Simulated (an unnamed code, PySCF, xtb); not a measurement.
Reaction 2 R1 → P1, each structure at its B3LYP-D3(BJ)/def2-SVP stationary point, reached from a drawn start (curvature not checked).
R1: Cl3In (SMILES [Cl][In]([Cl])[Cl]), charge 0, multiplicity 1.
P1: Cl6In2 (SMILES [Cl][In-]1([Cl])[Cl+][In-]([Cl])([Cl])[Cl+]1), charge 0, multiplicity 1.

```csv
level,reaction energy (kcal/mol)
GFN1-xTB,-38.33
GFN2-xTB,-39.57
HF/def2-SVP,-27.94
HF/def2-TZVPP,-21.03
HF/def2-QZVPP,-21.58
SVWN5/def2-TZVPP,-33.56
PBE/def2-TZVPP,-23.97
PBE-D3(BJ)/def2-TZVPP,-27.93
PBE-D4/def2-TZVPP,-28.27
BLYP/def2-TZVPP,-18.59
BLYP-D3(BJ)/def2-TZVPP,-27.79
BLYP-D4/def2-TZVPP,-26.81
r2SCAN/def2-TZVPP,-29.49
r2SCAN-D3(BJ)/def2-TZVPP,-30.99
r2SCAN-D4/def2-TZVPP,-30.75
B3LYP/def2-TZVPP,-21.51
B3LYP-D3(BJ)/def2-TZVPP,-29.37
B3LYP-D4/def2-TZVPP,-28.42
PBE0/def2-TZVPP,-25.58
PBE0-D3(BJ)/def2-TZVPP,-29.73
PBE0-D4/def2-TZVPP,-29.55
M06-2X/def2-TZVPP,-32.98
wB97X-V/def2-TZVPP,-30.07
wB97M-V/def2-TZVPP,-30.50
MP2/def2-SVP,-35.82
MP2/def2-TZVPP,-29.89
MP2/def2-QZVPP,-30.66
SCS-MP2/def2-SVP,-34.42
SCS-MP2/def2-TZVPP,-27.88
SCS-MP2/def2-QZVPP,-28.57
CCSD/def2-SVP,-34.23
CCSD(T)/def2-SVP,-34.95
```

P less R. No zero-point or thermal terms; no spin–orbit coupling.

Correlated levels freeze the cores. In cc and def2 sets filled d and f shells under p-block atoms count as core.

Run with the unnamed code with Gaussian orbitals; PySCF for M06-2X and the D3/D4 terms; xtb for the GFN methods. All values are computed, each at the level named. Elements past Kr take the def2 small-core potentials, without spin–orbit coupling.
